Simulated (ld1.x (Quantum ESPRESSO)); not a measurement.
Po (Z = 84): variants of one TM semilocal potential

Base potential:

ld1.x (Quantum ESPRESSO) 7.5 input, shortened:

```
&input
   title='Po', zed=84., rel=1, dft='PBE', iswitch=3,
   config='[Xe] 4f14 5d10 6s2 6p4'
 /
 &inputp
   pseudotype=1, tm=.true., lloc=0,
   nlcc=.true., new_core_ps=.true.
 /
3
6P  2  1   4.00   0.00  2.05  2.05  0.0
5D  3  2  10.00   0.00  1.40  1.40  0.0
6S  1  0   2.00   0.00  1.35  1.35  0.0
 &test
   configts(1)='5d10 6s2 6p4'
 /
```

Cutoffs, loose and tight: the cutoffs (Ry, on a coarse ladder) from which the occupation-weighted sum of valence levels, in a spherical-Bessel basis at the reference potential, stays within 10 and 1 mRy of its value at 400 Ry. They do not see the model core or the augmentation charge, which bear on the density cutoff. Test errors are all-electron minus pseudo excitation energies from the reference, over the configurations 5d10 6s2 6p3; 5d10 6s2 6p2; 5d10 6s2 6p1; 5d10 6s2 6p3.5; 5d10 6s0 6p6; 5d10 6s2 6p4.3; 5d9 6s2 6p5. A dash means not determined; rows that change the core or the reference have their own tests.

In the semilocal form every listed channel keeps its own potential, so the choice of the local channel does not act on these tests. It acts once the file is put into the separable form.

A semilocal file is local in each channel, so a ghost entry of none says nothing of the separable form that plane-wave codes build from it.

The default core radius of the base comes out at 0.81 bohr.

On the changes marked as counting shells twice: ld1.x takes every shell without a wave as core, so the model core holds the marked electrons as well and exchange and correlation see them twice. This cancels in the reference configuration, but the file is broken for other ones, and its errors say nothing about a proper core correction.

```tsv
change	outcome	cutoff, loose	cutoff, tight	bound ghosts	largest test error (meV)
base	generated	120 Ry	200 Ry	none	-113
form changed from semilocal to separable (Kleinman–Bylander), still TM	generated	120 Ry	200 Ry	none	-128
wave 6p (bound): rc 2.05 bohr becomes 6p (bound): rc 2.26 bohr	generated	120 Ry	200 Ry	none	-122
all radii but the core radius scaled by about 1.27 (s 1.72, p 2.60, d 1.78 bohr)	generated	60 Ry	100 Ry	none	-179
core [Kr] 4d10 4f14, valence charge 24; reference 5s2 5p6 5d10 6s2 6p3; waves now 5p (bound): rc 1.45 bohr; 5d (bound): rc 1.60 bohr; 5s (bound): rc 1.25 bohr; core correction Bessel-smoothed model core inside 0.70 bohr (6p, 6s counted twice)	generated, misses its reference levels by 5.74 eV	120 Ry	180 Ry	none	-9129
wave 6s (bound): rc 1.35 bohr becomes 6s (bound): rc 0.86 bohr	failed: the pseudo-atom did not reach self-consistency	–	–	–	–
core correction Bessel-smoothed model core inside 0.70 bohr	generated	120 Ry	200 Ry	none	-116
```

Q: What comes out with this change to the base: reference 5d10 6s1 6p5?

A: outcome: generated; cutoff, loose: 110 Ry; cutoff, tight: 200 Ry; bound ghosts: none; largest test error (meV): -58.

Timing: 8 timed runs behind this (1 unconverged or failed) lasted 1.5 to 3 s of wall time each (median 1.7 s), on one thread (processor not recorded).
